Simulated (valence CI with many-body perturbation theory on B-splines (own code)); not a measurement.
Forbidden lines of Mc XII

Computed by relativistic CI+MBPT: four valence electrons over a frozen Dirac-Fock core [Rn] 5f14, a basis of 9 s, 9 p, 10 d, 8 f, 5 g, 3 h, 1 i functions for each j, with the one-electron correlation potential Σ1 (screened to all orders), the two-electron term Σ2, the three-electron term Σ3, Breit, model QED; selected single and double excitations, second order for the rest, scaled by the run's own slope (own B-spline code, finite nucleus).

No measured spectrum was set against this ion. As an estimate, terms of the open shell hold to 2 to 4 % of their energy, and close levels can change places. Core correlation moves these levels by up to 16000 cm⁻¹, and in measured spectra 5 to 20 % of such shifts remained as error; rates that hang on mixing are uncertain with them. The start configuration was taken from a lighter ion of the sequence.

Lines 1 to 50 of 120 in falling wavelength, among levels below 339430 cm⁻¹, chosen from the decays that carry over 1 % of a level's rate. Wavelengths and rates use the calculated energies, so an error of 2000 cm⁻¹ moves a line at 2370 nm by 47 % and its rate by three times that or more. Electric multipoles are in the length gauge, E1 and E2 with the static RPA response of the core. Weak lines are less certain than strong ones. Lines between different terms over intervals too small for the method are left out, as are lines whose strength nearly cancels.

Levels are named by their leading jj configuration (3d3/2^4 stands for four electrons in 3d with j = 3/2), which in mixed levels can hold well under half, so a name can repeat and another be missing. Letters in brackets count levels of one name in rising energy.

```
λ vac (nm)                      Upper                      Lower  Type   A (s⁻¹)  Branch %
      2370      (6d3/2^2 6d5/2^2) J=6      (6d3/2^2 6d5/2^2) J=5    M1  5.64e-01      23.2
      2302        (6d3/2^3 6d5/2) J=3        (6d3/2^3 6d5/2) J=2    M1  1.19e+00      58.2
      2238        (6d3/2^3 6d5/2) J=3        (6d3/2^3 6d5/2) J=4    M1  8.39e-01      41.1
     794.5      (6d3/2^2 6d5/2^2) J=1  (6d3/2^2 6d5/2^2) J=0 [a]    M1  2.57e+01       1.0
     685.6  (6d3/2^2 6d5/2^2) J=4 [b]  (6d3/2^2 6d5/2^2) J=3 [a]    M1  2.12e+01       3.9
     678.8        (6d3/2^3 6d5/2) J=2        (6d3/2^3 6d5/2) J=1    M1  6.02e+01      83.8
     608.5  (6d3/2^2 6d5/2^2) J=2 [d]  (6d3/2^2 6d5/2^2) J=2 [c]    M1  3.53e+01       7.2
     553.6  (6d3/2^2 6d5/2^2) J=2 [b]  (6d3/2^2 6d5/2^2) J=2 [a]    M1  3.22e+01       4.2
     513.1  (6d3/2^2 6d5/2^2) J=4 [c]  (6d3/2^2 6d5/2^2) J=3 [b]    M1  1.96e+01       1.7
     437.7        (6d3/2 6d5/2^3) J=0    (6d3/2 6d5/2^3) J=1 [a]    M1  8.19e+01       3.0
     369.7  (6d3/2^2 6d5/2^2) J=4 [c]      (6d3/2^2 6d5/2^2) J=5    M1  1.27e+01       1.1
     368.5    (6d3/2 6d5/2^3) J=3 [b]  (6d3/2^2 6d5/2^2) J=2 [d]    M1  4.79e+01       1.3
     365.1    (6d3/2 6d5/2^3) J=1 [b]  (6d3/2^2 6d5/2^2) J=0 [b]    M1  1.63e+02       3.3
     332.1  (6d3/2^2 6d5/2^2) J=2 [d]  (6d3/2^2 6d5/2^2) J=2 [b]    M1  3.90e+01       7.9
     323.0  (6d3/2^2 6d5/2^2) J=2 [d]  (6d3/2^2 6d5/2^2) J=3 [b]    M1  1.86e+01       3.8
     315.0  (6d3/2^2 6d5/2^2) J=2 [c]  (6d3/2^2 6d5/2^2) J=2 [a]    M1  5.36e+01       1.4
     295.1  (6d3/2^2 6d5/2^2) J=4 [c]  (6d3/2^2 6d5/2^2) J=4 [a]    M1  1.47e+02      12.5
     276.9    (6d3/2 6d5/2^3) J=2 [b]    (6d3/2 6d5/2^3) J=3 [a]    M1  1.01e+02       2.6
     274.8  (6d3/2^2 6d5/2^2) J=2 [d]      (6d3/2^2 6d5/2^2) J=1    M1  6.67e+00       1.4
     257.1  (6d3/2^2 6d5/2^2) J=4 [a]        (6d3/2^3 6d5/2) J=3    M1  2.53e+02      11.2
     250.6    (6d3/2 6d5/2^3) J=3 [a]  (6d3/2^2 6d5/2^2) J=4 [b]    M1  1.95e+02       3.1
     249.7  (6d3/2^2 6d5/2^2) J=3 [a]        (6d3/2^3 6d5/2) J=3    M1  1.30e+03      56.2
     247.4  (6d3/2^2 6d5/2^2) J=2 [a]        (6d3/2^3 6d5/2) J=2    M1  7.00e+02      16.8
     247.2    (6d3/2 6d5/2^3) J=2 [a]  (6d3/2^2 6d5/2^2) J=2 [c]    M1  1.97e+02       3.8
     246.7    (6d3/2 6d5/2^3) J=1 [b]  (6d3/2^2 6d5/2^2) J=2 [d]    M1  7.14e+02      14.3
     241.0    (6d3/2 6d5/2^3) J=3 [c]  (6d3/2^2 6d5/2^2) J=2 [d]    M1  2.04e+02       6.1
     230.6  (6d3/2^2 6d5/2^2) J=4 [a]        (6d3/2^3 6d5/2) J=4    M1  2.00e+03      88.7
     229.5    (6d3/2 6d5/2^3) J=3 [b]  (6d3/2^2 6d5/2^2) J=2 [c]    M1  5.11e+01       1.3
     228.9        (6d3/2^3 6d5/2) J=1              (6d3/2^4) J=0    M1  2.19e+03     100.0
     226.2  (6d3/2^2 6d5/2^2) J=2 [d]  (6d3/2^2 6d5/2^2) J=3 [a]    M1  2.28e+01       4.6
     225.2  (6d3/2^2 6d5/2^2) J=3 [a]        (6d3/2^3 6d5/2) J=2    M1  1.00e+03      43.4
     220.2    (6d3/2 6d5/2^3) J=1 [a]  (6d3/2^2 6d5/2^2) J=2 [b]    M1  3.09e+02       3.9
     215.5    (6d3/2 6d5/2^3) J=2 [b]  (6d3/2^2 6d5/2^2) J=2 [d]    M1  1.42e+02       3.6
     212.6        (6d3/2 6d5/2^3) J=5  (6d3/2^2 6d5/2^2) J=4 [b]    M1  1.10e+03      35.7
     207.6  (6d3/2^2 6d5/2^2) J=2 [d]  (6d3/2^2 6d5/2^2) J=2 [a]    M1  5.54e+00       1.1
     205.8    (6d3/2 6d5/2^3) J=4 [a]      (6d3/2^2 6d5/2^2) J=5    M1  2.41e+02       4.3
     201.9  (6d3/2^2 6d5/2^2) J=0 [b]      (6d3/2^2 6d5/2^2) J=1    M1  1.06e+03      41.7
     199.2      (6d3/2^2 6d5/2^2) J=5        (6d3/2^3 6d5/2) J=4    M1  1.23e+03      99.6
     193.4    (6d3/2 6d5/2^3) J=1 [a]      (6d3/2^2 6d5/2^2) J=1    M1  1.55e+03      19.4
     193.4        (6d3/2 6d5/2^3) J=5      (6d3/2^2 6d5/2^2) J=6    M1  5.77e+02      18.8
     191.5      (6d3/2^2 6d5/2^2) J=1        (6d3/2^3 6d5/2) J=2    M1  2.45e+03      97.6
     188.8    (6d3/2 6d5/2^3) J=3 [c]  (6d3/2^2 6d5/2^2) J=4 [c]    M1  1.38e+03      41.2
     187.6  (6d3/2^2 6d5/2^2) J=3 [b]        (6d3/2^3 6d5/2) J=3    M1  3.08e+02      18.1
     186.9        (6d3/2 6d5/2^3) J=6      (6d3/2^2 6d5/2^2) J=6    M1  1.20e+03      44.4
     184.7    (6d3/2 6d5/2^3) J=2 [a]  (6d3/2^2 6d5/2^2) J=2 [b]    M1  1.24e+03      23.6
     184.7  (6d3/2^2 6d5/2^2) J=2 [b]        (6d3/2^3 6d5/2) J=3    M1  1.54e+01       2.0
     184.7  (6d3/2^2 6d5/2^2) J=2 [b]        (6d3/2^3 6d5/2) J=3    E2  1.11e+01       1.5
     184.3    (6d3/2 6d5/2^3) J=4 [a]  (6d3/2^2 6d5/2^2) J=3 [a]    M1  1.37e+03      24.7
     184.0  (6d3/2^2 6d5/2^2) J=0 [a]        (6d3/2^3 6d5/2) J=1    M1  6.39e+03     100.0
     183.7      (6d3/2^2 6d5/2^2) J=6        (6d3/2^3 6d5/2) J=4    E2  1.87e+00      76.8
```

The calculation behind this took 5.6 min on one thread of Intel Xeon at 2.3 GHz. The host was shared with other jobs.
